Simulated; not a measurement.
Ideal-gas functions of `[SeH][SiH]([SeH])[SeH]` at 600 K and 1 bar, from a frequency run at PBE0-D4/def2-TZVP.

Molar mass 269.0 g/mol, point group C3 (symmetry number 3), electronic degeneracy 1, moments of inertia 568.48, 568.637, 1091.275 u Å². Harmonic wavenumbers (cm⁻¹, unscaled): 77, 78, 129, 163, 164, 257, 332, 441, 441, 636, 637, 641, 754, 754, 2223, 2425, 2426, 2426.

Use S(trans) = R[1.5 ln M + 2.5 ln T − 1.1517]; rotational temperatures θ = 24.2544 K / I; S(rot) = R[ln(√π/σ · √(T³/θAθBθC)) + 1.5]; for each mode x = 1.438777 ν̃/T, S = R[x/(eˣ − 1) − ln(1 − e⁻ˣ)] and H = RT x/(eˣ − 1); 1 cm⁻¹ = 0.0119627 kJ/mol; R = 8.31446 J/(mol·K).

Q: By hand: the entropy, in J/(mol·K).

A: Translation 193.2. Rotation: θ = 0.0427, 0.0427, 0.0222 K, giving 129.9. Vibration, mode by mode: 22.37, 22.27, 18.10, 16.18, 16.13, 12.47, 10.43, 8.23, 8.23, 5.57, 5.56, 5.51, 4.44, 4.44, 0.26, 0.17, 0.17, 0.17, in all 160.7. Electronic 0.0. Sum 483.8 J/(mol·K).

Q: By hand: H − E and G − E in kJ/mol, counted from the electronic energy.

A: Zero-point energy ½ × 15004 × 0.0119627 = 89.7; thermal vibration 44.2; translation, rotation and pV give 4 RT = 20.0. H − E = 153.9 kJ/mol, and G − E = 153.9 − 600 × 483.8/1000 = -136.4 kJ/mol.

Vibration gives 33 % of the entropy, 62.7 J/(mol·K) of it from the modes under 150 cm⁻¹: soft modes count most, and the harmonic formula is weakest for them. The sum counts one conformer and one mirror image; others add a mixing term.

Wall times of runs on this molecule (8 atoms): PBE0-D4/def2-TZVP relaxation, 2.6 min; PBE0-D4/def2-TZVP vibrational analysis, 3.4 min. They ran on 4 threads of Intel Xeon Platinum 8375C. The hosts were shared with other jobs. The program was a development build.
